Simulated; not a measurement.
Consider the formal hydrolysis of a C–B bond: `CBCOC` + H₂O → `COCO` + `BC`.

Calculated with an electronic-structure code (gas phase, PBE0-D4/def2-TZVP geometries, no zero-point term in ΔE). CBS: MP2 limit from def2 TZ/QZ plus the TZ coupled-cluster correction, frozen cores. This one scheme is used for every species. DFT in def2-TZVPP. Each species was taken in one conformer, which may not be the lowest.

```json
{"level": "ωB97X-V", "ΔE (kJ/mol)": "51.4"}
{"level": "B2PLYP", "ΔE (kJ/mol)": "52.9"}
{"level": "PBE", "ΔE (kJ/mol)": "56.5"}
{"level": "MP2/def2-TZVPP", "ΔE (kJ/mol)": "60.2"}
{"level": "SCS-MP2/def2-TZVPP", "ΔE (kJ/mol)": "52.8"}
{"level": "CCSD/def2-TZVPP", "ΔE (kJ/mol)": "54.1"}
{"level": "CCSD(T)/def2-TZVPP", "ΔE (kJ/mol)": "55.1"}
{"level": "SCS-MP2/def2-QZVPP", "ΔE (kJ/mol)": "56.5"}
```

Q: What does CCSD(T)/CBS give? (Estimate.)

A: the program gave: +61.0 kJ/mol. The listed levels differ from it by -9.6, -8.1, -4.5, -0.8, -8.2, -6.9, -5.9, -4.5 kJ/mol.

Largest T1 diagnostic among the species: 0.011.

The D4 term adds +4.9 kJ/mol with B3LYP and +3.0 kJ/mol with PBE0; it sums over pairs of atoms, weighted by their polarisabilities, and B3LYP, whose exchange is more repulsive, gets the larger term. In def2-TZVPP, CCSD(T) changes the Hartree–Fock value by +17.3 kJ/mol (the triples alone add +1.0 kJ/mol) and MP2 changes it by +22.4 kJ/mol.

B3LYP here is the variant with VWN-RPA as its local correlation; programs differ in this.

CCSD(T)/CBS has its own doubt, a few kJ/mol and more with outer-core shells, so smaller differences from it don't rank the levels.

Wall times of runs on species here (3 to 14 atoms): PBE0-D4/def2-TZVPP single point (4 runs), 0.2 to 2.7 s each on 2 to 4 threads; MP2/def2-QZVPP single point, 22 s on 4 threads. They ran on AMD EPYC 7R13 or Arm Neoverse V2 (where recorded). Some hosts were shared, so the times are rough. The program was a development build.
